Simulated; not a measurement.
# From B to In: the atomisation energy (no zero-point term)

Gas-phase molecules, one atom swapped for its congeners: C2H7BO `BOCC`; C2H7AlO `CC[O][AlH2]`; C2H7GaO `CC[O][GaH2]`; C2H7InO `CC[O][InH2]`. All are singlets with charge 0.

Shapes, held fixed at every level: PBE0-D4/def2-TZVP. Flexible molecules stand in one conformer, not always the lowest. Programs: an electronic-structure code. Values in eV.

```json
{"level": "HF/def2-SVP", "C2H7BO": "33.97", "C2H7AlO": "30.95", "C2H7GaO": "29.38", "C2H7InO": "27.84"}
{"level": "SPW92/def2-TZVPP", "C2H7BO": "49.98", "C2H7AlO": "46.16", "C2H7GaO": "45.03", "C2H7InO": "43.67"}
{"level": "r2SCAN-D4/def2-TZVPP", "C2H7BO": "44.22", "C2H7AlO": "40.98", "C2H7GaO": "39.60", "C2H7InO": "38.22"}
{"level": "PBE0-D4/def2-TZVPP", "C2H7BO": "44.17", "C2H7AlO": "40.74", "C2H7GaO": "39.38", "C2H7InO": "38.03"}
{"level": "wB97M-V/def2-TZVPP", "C2H7BO": "44.23", "C2H7AlO": "41.02", "C2H7GaO": "39.48", "C2H7InO": "38.25"}
{"level": "wB97X-V/def2-TZVPP", "C2H7BO": "44.12", "C2H7AlO": "41.02", "C2H7GaO": "39.60", "C2H7InO": "38.31"}
{"level": "CCSD(T)/def2-TZVPP", "C2H7BO": "43.09", "C2H7AlO": "40.04", "C2H7GaO": "38.78", "C2H7InO": "37.36"}
```

At CCSD(T)/def2-TZVPP the atomisation energy falls at every step, from 43.09 to 37.36 eV. Every level shows the same order. For atoms past krypton def2 sets carry core potentials with scalar relativity. Relativity is left out for Ga. Outer-core shells of Ga, In are correlated, in sets that cover them unevenly. Spin-orbit coupling, which grows down the group, is left out (summed over each molecule's free atoms 0.02, 0.03, 0.09, 0.20 eV). Coupled cluster in double- or triple-zeta sets underbinds by a few per cent against its basis-set limit.

Time and hardware: 28 timed runs behind this (inputs of 11 atoms) took 0.85 s to 6.7 min of wall time each (median 6.5 s), on 2 to 4 threads of Arm Neoverse V1 (where recorded), plus one NVIDIA H100 GPU for one of the runs. Some hosts and some GPUs were shared, and the program was a development build.
